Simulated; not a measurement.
Excited configurations of Db: one electron is placed in a higher orbital outside [Rn] 5f14 6d2 7s2. The ground configuration is [Rn] 5f14 6d3 7s2. All-electron calculation, scalar-relativistic Kohn-Sham, PBE, spin-polarised, spherical densities, finite nucleus; open shells are filled with parallel spins first (spin-orbit coupling, left out, can overturn this in heavy ions); Fermi nuclear charge, rms radius 5.96 fm (estimated from 0.836 A^(1/3) + 0.57 fm). Program: a radial shooting solver on a logarithmic mesh with Libxc functionals. Excitation = E - E(ground); binding = E(ion) - E, where the ion is the core of charge +1; n* = 1/sqrt(2 binding) in atomic units, and the quantum defect is n - n*.

| outer orbital | excitation (eV) | binding (eV) | n* | quantum defect | <r> (bohr) |
|---|---|---|---|---|---|
| 7p | 2.576 | 4.598 | 1.720 | 5.280 | 4.602 |
| 7d | 5.539 | 1.634 | 2.885 | 4.115 | 10.48 |
| 7f | 6.485 | 0.689 | 4.445 | 2.555 | 27.50 |

The Delta-SCF ionisation energy is 7.173 eV (NIST Atomic Spectra Database: 6.8 eV, theoretical). Self-interaction in the functional shifts the binding energies and quantum defects, so they are the method's values and not measured ones. Open shells are spherical and high-spin; term and fine-structure splittings are not resolved. Spin-orbit splitting is averaged out at the scalar-relativistic level.

Cost: 5 timed runs behind this needed 0.48 to 1.1 s of wall time each (median 0.51 s), on one thread (processor not recorded).
